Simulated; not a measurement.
Reactions of CH$_{4}$AlCl$_{2}$N (`C[NH][Al]([Cl])[Cl]`).

Program: an electronic-structure code. Geometries: PBE0-D4/def2-TZVP. ΔE: electronic, gas phase. CCSD(T)/CBS is the MP2 limit (def2-TZVPP, def2-QZVPP) plus CCSD(T) − MP2 in def2-TZVPP, frozen cores. This one scheme is used for every species, atoms too. Functionals use def2-TZVPP. No spin–orbit coupling; open shells (•) take unrestricted orbitals. Spin–orbit coupling would lower the free atoms: a little for Al, C, Cl. For Br, Se outer-core shells are correlated without core-valence functions, so the limit isn't a true one: a few kJ/mol of doubt a bond, and 10 to 20 or more in all where bonds break to atoms. Scalar relativity is left out up to krypton. Each species was taken in one conformer, which may not be the lowest.

| reaction | CCSD(T)/CBS(def2) (kJ/mol) |
| --- | --- |
| `C[NH][Al]([Cl])[Cl]` + H–F → `C[NH][Al]([F])[Cl]` + HCl | ? |
| `C[NH][Al]([Cl])[Cl]` → `[Cl][AlH][Cl]` + `C=N` | 217 |
| `C[NH][Al]([Cl])[Cl]` + HBr → `[Cl][Al]([Cl])[Br]` + CH₃NH₂ | -60 |
| `C[NH][Al]([Cl])[Cl]` + HCl → aluminium trichloride + CH₃NH₂ | -58 |
| `C[NH][Al]([Cl])[Cl]` + H–F → `[F][Al]([Cl])[Cl]` + CH₃NH₂ | ? |
| `C[NH][Al]([Cl])[Cl]` + CH₄ → `C[NH][Al]([CH3])[Cl]` + HCl | 162 |
| `C[NH][Al]([Cl])[Cl]` + `CCS` → `CCSC` + `[NH2][Al]([Cl])[Cl]` | ? |
| `C[NH][Al]([Cl])[Cl]` → Al• + C• + 2 Cl• + 4 H• + N• | 3232 |
| `C[NH][Al]([Cl])[Cl]` + H₂Se → `[Cl][Al]([Cl])[SeH]` + CH₃NH₂ | -25 |
| `C[NH][Al]([Cl])[Cl]` → `[CH2]` (triplet) + `[NH2][Al]([Cl])[Cl]` | 393 |

Fill in the missing values. (Best estimate.)

The calculation gave: `C[NH][Al]([Cl])[Cl]` + H–F → `C[NH][Al]([F])[Cl]` + HCl: -17.0 kJ/mol; `C[NH][Al]([Cl])[Cl]` + H–F → `[F][Al]([Cl])[Cl]` + CH₃NH₂: -77.5 kJ/mol; `C[NH][Al]([Cl])[Cl]` + `CCS` → `CCSC` + `[NH2][Al]([Cl])[Cl]`: -38.7 kJ/mol.

Largest T1 diagnostic: 0.018, for Al•.

Wall-clock times of runs on species here (2 to 12 atoms): PBE0-D4/def2-TZVPP single point (19 runs), 0.15 to 6 s each; CCSD(T)/def2-TZVPP single point (19 runs), 0.25 s to 3.9 min each; PBE0-D4/def2-TZVP relaxation (19 runs), 0.65 to 55 s each; CCSD(T)/def2-QZVPP single point (10 runs), 0.75 to 31 s each; PBE0-D4/def2-TZVP vibrational analysis (19 runs), 1.2 s to 3.3 min each; MP2/def2-QZVPP single point (9 runs), 4.9 to 29 s each. They ran on 2 to 4 threads of various AMD EPYC, Arm Neoverse and Intel Xeon processors (where recorded). Some hosts were shared with other jobs. The program was a development build.
